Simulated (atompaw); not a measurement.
PBEsol PAW (atompaw) dataset for protactinium, scalar-relativistic all-electron reference.

```json
{"Element": "protactinium", "Generator": "atompaw 4.2.0.5", "Type": "PAW", "Functional": "PBEsol", "Relativity": "scalar-relativistic", "Frozen core": "[Xe] 4f14 5d10", "Valence charge": "13", "Reference configuration": "5f2 6s2 6p6 6d1 7s1.5 7p0.5", "Partial waves": "6s (bound): rc 2.00 bohr; 7s (bound): rc 3.00 bohr; 6p (bound): rc 2.55 bohr; 7p (bound): rc 2.90 bohr; 6d (bound): rc 3.00 bohr; 6d channel at 0.9 Ry: rc 3.00 bohr; 5f (bound): rc 1.35 bohr; 5f channel at 0.15 Ry: rc 3.00 bohr", "Local potential": "bessel scheme, radius 2.55 bohr", "Core correction": "smooth core density matched at 2.75 bohr", "Augmentation charge": "sinc compensation charge, radius 2.75 bohr; PAW radius 3.00 bohr; waves and projectors: custom rrkj gramschmidtortho"}
```

All-electron outer shells of the reference configuration (PBEsol, scalar-relativistic, ld1.x):

| shell | level (eV) | outermost node (bohr) | outermost maximum (bohr) |
| --- | --- | --- | --- |
| 5p | -197.52 | 0.41 | 0.71 |
| 5d | -93.76 | 0.43 | 0.82 |
| 6s | -46.43 | 0.80 | 1.39 |
| 6p | -23.11 | 0.91 | 1.65 |
| 7s | -4.62 | 1.79 | 3.54 |
| 5f | -3.05 | 0.45 | 1.11 |
| 6d | -2.92 | 1.10 | 2.46 |
| 7p | -1.49 | 2.26 | 4.96 |

Q: Does the generator finish with these settings?

A: Yes, a potential is produced.

Q: Estimate the cutoffs (Ry, on a coarse ladder) from which the occupation-weighted sum of valence levels, in a spherical-Bessel basis at the reference potential, stays within 10 and 1 mRy of its value at 400 Ry.

A: 70 Ry and 110 Ry.

Q: Does the potential have ghost states?

A: No extra level below or beside the all-electron valence levels (s, p, d, f tested).

Q: Is the overlap operator S = 1 + Σ q|β⟩⟨β| positive definite (Bessel basis up to 400 Ry)?

A: Yes: its lowest eigenvalue is 0.11 (p channel).

Q: Which valence shell sets the plane-wave cutoff?

A: 5f: its level needs 100 Ry to come within 1 mRy, against 15 Ry for 7p.

Cost: the atompaw run behind this took 19 s of wall time on one thread (processor not recorded).
